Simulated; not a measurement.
CH4ClFOSi2, SMILES `F[Si]1(Cl)CO[SiH2]1`. The species carries charge 0 and has multiplicity 1. The structure was optimised at the PBE0-D4/def2-TZVP level.

```xyz
10

F     2.093   -0.088   -1.334
Si    0.802    0.526   -0.631
Cl    0.678    2.474   -1.239
C    -0.799   -0.480   -0.857
O    -1.106   -0.694    0.538
Si    0.126   -0.094    1.502
H    -0.658   -1.440   -1.363
H    -1.624    0.051   -1.339
H     0.851   -1.163    2.241
H    -0.364    0.909    2.482
```

Task: What is the dipole moment at r2SCAN/def2-TZVPP? (Estimate.)

Result: Computed: 0.47 D, with components (-0.25, -0.26, 0.30) D in this frame, pointing from negative to positive charge.

Task: And with PBE, B3LYP, ωB97M-V? (An estimate is asked.)

Result: the program gave: PBE 0.47 D, B3LYP 0.43 D, ωB97M-V 0.38 D.

Task: Give the Mulliken charges with r2SCAN, ωB97M-V, B3LYP in def2-TZVPP. (An estimate is asked.)

Result: Computed: 
```tsv
atom	r2SCAN	ωB97M-V	B3LYP
F1	-0.30	-0.29	-0.30
Si2	0.60	0.55	0.60
Cl3	-0.23	-0.19	-0.22
C4	-0.03	-0.14	-0.09
O5	-0.39	-0.37	-0.38
Si6	0.35	0.25	0.33
H7	0.07	0.12	0.10
H8	0.07	0.11	0.10
H9	-0.08	-0.03	-0.07
H10	-0.07	-0.02	-0.06
```

B3LYP here is the variant with VWN-RPA as its local correlation; programs differ in this.

Wall-clock times of runs on this molecule (10 atoms): PBE0-D4/def2-TZVPP single point, 7.5 s; B97M-V/def2-TZVPP single point, 14 s; wB97M-V/def2-TZVPP single point, 19 s; PBE0-D4/def2-TZVP relaxation, 76 s; PBE0-D4/def2-TZVP vibrational analysis, 4.4 min. They ran on 4 threads (processor not recorded). The program was a development build.
